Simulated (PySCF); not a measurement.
Isomers of CH8Si3. Isolated molecules, 0 K electronic values unless said otherwise. One relaxed conformer stands for each flexible species; it need not be the lowest. Strings in code marks are SMILES.

Method: PBE0-D3(BJ)/def2-TZVP in PySCF. 

```json
[
 {"species": "`[SiH2]=C[SiH2][SiH3]` (Si–C–Si–Si torsion 0°)", "dipole moment (D)": "–", "HOMO–LUMO gap (eV)": "5.24", "LUMO (eV)": "-1.70"},
 {"species": "`[SiH2]([SiH]=C)[SiH3]` (C–Si–Si–Si torsion 111°)", "dipole moment (D)": "–", "HOMO–LUMO gap (eV)": "4.94", "LUMO (eV)": "-1.62"},
 {"species": "`[SiH3]/C=[SiH]\\[SiH3]`", "dipole moment (D)": "1.52", "HOMO–LUMO gap (eV)": "4.84", "LUMO (eV)": "-1.98"},
 {"species": "`C1[SiH2][SiH2][SiH2]1`", "dipole moment (D)": "?", "HOMO–LUMO gap (eV)": "6.32", "LUMO (eV)": "-0.84"},
 {"species": "`C[Si](=[SiH2])[SiH3]`", "dipole moment (D)": "?", "HOMO–LUMO gap (eV)": "?", "LUMO (eV)": "-1.58"},
 {"species": "`[SiH](/C)=[SiH]/[SiH3]`", "dipole moment (D)": "1.40", "HOMO–LUMO gap (eV)": "4.08", "LUMO (eV)": "?"}
]
```

Question: Fill in the missing entries.

Answer: 
- `C1[SiH2][SiH2][SiH2]1`, dipole moment (D): 0.61
- `C[Si](=[SiH2])[SiH3]`, dipole moment (D): 1.26
- `C[Si](=[SiH2])[SiH3]`, HOMO–LUMO gap (eV): 4.14
- `[SiH](/C)=[SiH]/[SiH3]`, LUMO (eV): -1.67
